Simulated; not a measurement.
A nudged elastic band was laid between two geometries of CH$_{8}$GeSSi (12 atoms, charge 0, multiplicity 1).

The calculation used an electronic-structure code, RKS PBE-D4/def2-SVP.

```
movable images  : 5
climbing image  : yes
spring          : 5.0 eV/Å²
optimiser       : quadratic models (default)
start path      : through a guess of the saddle point
force threshold : 0.05 eV/Å
iteration limit : 60
end points      : relaxed
```

First end point:

```xyz
12
Properties=species:S:1:pos:R:3
Si -0.629 2.407 0.421
S -1.204 0.394 -0.088
C 0.449 -0.411 -0.024
Ge 0.269 -2.339 -0.449
H -1.892 3.220 0.413
H 0.014 2.464 1.783
H 0.350 2.966 -0.579
H 1.139 0.052 -0.760
H 0.895 -0.310 0.987
H -0.328 -2.498 -1.869
H 1.677 -2.990 -0.393
H -0.662 -3.009 0.592
```

Last end point:

```xyz
12
Properties=species:S:1:pos:R:3
Si -0.603 2.379 0.590
S -1.081 0.278 0.610
C 0.419 -0.377 -0.232
Ge 0.274 -2.346 -0.417
H -1.757 3.079 1.250
H 0.670 2.661 1.345
H -0.430 2.887 -0.818
H 0.526 0.067 -1.244
H 1.331 -0.141 0.353
H 1.550 -2.868 -1.129
H 0.155 -2.987 0.987
H -0.978 -2.690 -1.262
```

(1) Which bonds break or form, and what moves?

(2) Give the energies along the band, and the barrier.

(3) What is the geometry of the highest image?

(4) What are the harmonic wavenumbers there?

Answers

(1) No bond is made or broken. The dihedral S2–C3–Ge4–H12 goes from -60 to 60°. The two ends are copies of one structure, up to a mirror image or an exchange of like atoms.

(2) It converged. The highest image is number 3 of 0 to 6, 4.8 kJ/mol above the ends, which have the same energy within 2 meV. A vibrational analysis at the climbing image gives one clearly imaginary mode, 110i cm⁻¹: a first-order saddle point.

```csv
image,path coordinate (Å),energy (kJ/mol),dihedral S2–C3–Ge4–H12 (°)
0,0.00,0.0,-60
1,0.73,0.9,-43
2,1.46,3.3,-22
3,2.19,4.8,0
4,2.91,3.4,22
5,3.63,1.0,43
6,4.35,0.0,60
```

(3) 
```xyz
12
Properties=species:S:1:pos:R:3:forces:R:3
Si -0.629 2.389 0.531 0.00 0.01 0.00
S -1.184 0.313 0.364 0.01 -0.01 -0.01
C 0.443 -0.383 -0.147 -0.03 0.01 0.01
Ge 0.277 -2.346 -0.438 0.00 0.00 0.00
H -1.869 3.128 0.947 0.00 0.00 0.00
H 0.456 2.587 1.558 0.00 0.00 0.00
H -0.126 2.928 -0.784 0.00 0.00 0.00
H 0.786 0.090 -1.090 0.01 0.00 0.00
H 1.205 -0.198 0.638 0.01 0.00 -0.01
H 0.660 -2.683 -1.903 0.00 0.00 0.00
H 1.239 -3.092 0.523 0.00 0.00 0.00
H -1.181 -2.788 -0.165 0.00 0.00 0.00
```

(4) 110i, 44, 108, 135, 165, 485, 504, 506, 575, 595, 657, 721, 751, 807, 855, 855, 880, 881, 929, 1048, 1104, 1366, 2080, 2093, 2103, 2142, 2147, 2183, 2992, 3063 cm⁻¹.

The run took 110 s on 2 threads of Arm Neoverse V1, with other jobs on the host, peak memory 0.17 GiB.
